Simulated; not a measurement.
Values are calculated unless marked as measured or tabulated.
The curium ion Cm4+, 92 electrons, occupied as [Xe] 4f14 5d10 5f6 6s1.75 6p6 6d0.25 (fractional occupations, a model configuration). Level of theory: scalar-relativistic Kohn-Sham, MS2 meta-GGA, spin-polarised, spherical densities, finite nucleus; open shells are filled with parallel spins first (spin-orbit coupling, left out, can overturn this in heavy ions); meta-GGA in the generalised Kohn-Sham scheme; Fermi nuclear charge, rms radius 5.8153 fm (a radial shooting solver on a logarithmic mesh with Libxc functionals).

Normalised radial functions P(r) = r R(r), r in bohr:

| r | 6p down | 6d up |
|---|---|---|
| 0.001502 | 0.0051 | 0.0000 |
| 0.002371 | 0.0104 | 0.0001 |
| 0.00374 | 0.0209 | 0.0004 |
| 0.005854 | 0.0403 | 0.0012 |
| 0.009236 | 0.0746 | 0.0039 |
| 0.01457 | 0.1246 | 0.0118 |
| 0.02281 | 0.1710 | 0.0326 |
| 0.03599 | 0.1546 | 0.0793 |
| 0.05678 | -0.0052 | 0.1505 |
| 0.08887 | -0.2208 | 0.1776 |
| 0.1402 | -0.1174 | 0.0243 |
| 0.2212 | 0.3025 | -0.2314 |
| 0.3462 | 0.0793 | -0.1065 |
| 0.5463 | -0.5001 | 0.3450 |
| 0.8619 | 0.1365 | 0.1690 |
| 1.349 | 0.9258 | -0.5470 |
| 2.128 | 0.6174 | -0.7665 |
| 3.358 | 0.1177 | -0.3532 |
| 5.256 | 0.0048 | -0.0497 |

6p down: eigenvalue -62.544 eV, 4 radial nodes at r = 0.0562, 0.159, 0.364, 0.814 bohr, <r> = 1.61 bohr, 90 % of the charge inside 2.30 bohr. 6d up: eigenvalue -35.331 eV, 3 radial nodes at r = 0.146, 0.385, 0.964 bohr, <r> = 2.16 bohr, 90 % of the charge inside 3.13 bohr.

Cost: the calculation behind this needed 0.39 s (wall time) on one thread (processor not recorded).
